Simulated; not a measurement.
Cost and result up the ladder for Ti(C5H4I)Cl3 (C5H4Cl3ITi) (14 atoms). Total charge 0; singlet. Geometry: PBE-D4/def2-SVP.

```xyz
14

Ti    0.048   -1.243    0.110
C    -0.490    0.756   -1.060
I    -1.368    0.621   -2.951
C     0.913    0.783   -0.795
C     1.077    0.824    0.617
C    -0.219    0.829    1.219
C    -1.193    0.788    0.184
H     1.708    0.737   -1.546
H     2.034    0.802    1.152
H    -0.426    0.812    2.296
H    -2.280    0.745    0.308
Cl   -1.945   -2.194   -0.070
Cl    0.864   -2.059    2.001
Cl    1.277   -2.201   -1.464
```

The program on 6 threads of AMD EPYC on a shared host. Times are rough, and most runs start from the orbitals of an earlier one. ωB97M-V/def2-TZVP serves as the yardstick here, not as an exact answer. Differences are given only for rows in sets of like size (and for xTB, whose basis is part of the method), since another set adds its own error. Binding counts from free atoms at the same level (Ti triplet, C triplet, I doublet, H doublet, Cl doublet; other spins of the atoms weren't run), without zero-point energy or a counterpoise term.

In the def2 sets I takes a core potential; there is no spin–orbit coupling. Correlated methods freeze 29 core orbitals; core or outer-core shells of Ti, I are correlated, in sets that lack core-valence functions. The rows differ in basis, and correlated rows in double-zeta sets carry the largest basis error.

Correlated methods converge slowly with the basis, most of all in double-zeta sets.

```
               level  functions  wall time  binding energy per atom (eV)  difference from ωB97M-V/def2-TZVP (eV)                         remarks
     PBE-D4/def2-SVP        201      8.5 s                          4.78                                       –                               –
    PBE0-D4/def2-SVP        201       15 s                          4.60                                       –                               –
        MP2/def2-SVP        201       15 s                          4.44                                       –  test for broken spin undecided
   PBE0-D4/def2-TZVP        385       48 s                          4.55                                    0.10                               –
r2SCAN0-D4/def2-TZVP        385       55 s                          4.43                                   -0.02                               –
   ωB97M-V/def2-TZVP        385       81 s                          4.45                                    0.00                               –
```
